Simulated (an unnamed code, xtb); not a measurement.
One start relaxed at several levels (xtb for GFN2-xTB, else the unnamed code in def2-TZVP; the unnamed code runs unrestricted): C3H11Si2, drawn as C[SiH2]C[CH][SiH3].

```xyz
16

C      0.4217    -1.0517     0.0570
C     -0.7050    -0.1030     0.4449
Si    -1.0036     1.1301    -0.9291
C      0.5304     2.1601    -1.1984
Si     0.8324    -2.2189     1.4626
H      0.1356    -1.6488    -0.8352
H     -1.6411    -0.6727     0.6266
H     -0.4324     0.4598     1.3627
H     -1.3392     0.4145    -2.1690
H     -2.1196     2.0112    -0.5557
H      0.3412     2.9006    -2.0023
H      1.3721     1.5006    -1.4938
H      0.7883     2.6908    -0.2591
H      1.2393    -1.4415     2.6427
H     -0.3525    -3.0256     1.7906
H      1.9325    -3.1054     1.0557
```
Charge 0, spin multiplicity 2.

Bonds are judged by distance (1.2 times the sum of covalent radii, 1.32 for bridging hydrogen, 1.5 where pieces are held stiffly; atoms across a flat four-ring of two O, N, S or halogen bridges, and doubly bridged s-block atoms, are not joined).

The multiplicity alone is fixed; the levels may sit in different spatial states.

```tsv
level	first stationary point	lowering from it (kcal/mol)	final structure	point group	C–C bonds (Å)	C–Si bonds (Å)	C–H bonds (Å)	lowest mode (cm⁻¹)	rough cost (core-s, shared machine)
GFN2-xTB	minimum	0.0	same bonds	C1	1.461	1.845 to 1.938	1.082 to 1.092	41	-
PBE-D3(BJ)	minimum	0.0	same bonds	C1	…	…	…	51	1000
```

**Question.** Estimate the withheld PBE-D3(BJ) entries.

**Answer.** 
- PBE-D3(BJ), C–C bonds (Å): 1.479
- PBE-D3(BJ), C–Si bonds (Å): 1.846 to 1.918
- PBE-D3(BJ), C–H bonds (Å): 1.095 to 1.104

GFN2-xTB: Another start of this set ends 10.2 kcal/mol lower at this level (CCC[SiH][SiH3]; C1).
GFN2-xTB: This xTB method has no spin polarisation; the multiplicity only sets the occupations.
PBE-D3(BJ): Another start of this set ends 19.4 kcal/mol lower at this level (C[SiH]C[SiH2]C; C1).
PBE-D3(BJ): At the end point <S²> = 0.75.
